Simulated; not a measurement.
The same path of FGeH₄N (7 atoms, charge 0, multiplicity 1) was run twice with different band settings. Lost on the way: Ge1–F2, N3–H4. Made: F2–H4.

The calculation used RKS B3LYP-D4/def2-SVP.

Relaxed end points:

```xyz
7
Properties=species:S:1:pos:R:3
Ge -0.157 -0.428 0.521
F 1.475 -0.718 1.115
N -0.158 0.699 -0.906
H 0.283 0.353 -1.756
H -0.684 -1.798 0.073
H -0.907 0.239 1.683
H 0.149 1.653 -0.729
```

```xyz
7
Properties=species:S:1:pos:R:3
Ge -0.758 -0.135 0.678
F 1.823 -1.012 -1.063
N 0.119 0.807 -0.452
H 1.315 -0.200 -1.003
H -0.339 -1.586 0.896
H -1.959 0.355 1.512
H -0.202 1.770 -0.569
```

Common settings: movable images 9; climbing image yes; spring 5.0 eV/Å²; optimiser quadratic models (default); force threshold 0.05 eV/Å; iteration limit 60; end points relaxed.

| run | start path |
| --- | --- |
| 1 | through a guess of the saddle point |
| 2 | straight line |

Problem. What does each run give, and how far can it be trusted?

Solution. Run 1: converged after 15 iterations, highest image 2.758 eV above the first end. Neighbouring images differ by up to 1.3 eV, so the band resolves the path poorly. A vibrational analysis at the climbing image gives one clearly imaginary mode, 268i cm⁻¹: a first-order saddle point.
Run 2: converged after 14 iterations, highest image 2.758 eV above the first end. Neighbouring images differ by up to 1.3 eV, so the band resolves the path poorly. Another band between the same ends (9 images) ends at a top of the same energy, where a vibrational analysis finds 1 clearly imaginary mode.
The orbitals stay closed-shell, which can raise the energy where a bond breaks towards radicals; this wasn't checked here.

Wall time of the runs: B3LYP-D4/def2-SVP relaxation (2 runs, 7 atoms), 15 to 19 s each; B3LYP-D4/def2-SVP vibrational analysis, 46 s; B3LYP-D4/def2-SVP path search (2 runs, 7 atoms), 2.7 to 3.4 min each. They ran on 2 threads of Intel Xeon Platinum 8488C (Sapphire Rapids). Launch command: `dft run input.yaml --threads 2 --pin off --max-ram 3072MiB --backend cpu --events-out ev --progress --plain --runs-dir out`. The times give a sense of scale, and aren't a controlled comparison. The hosts were shared, and the program was a development build.
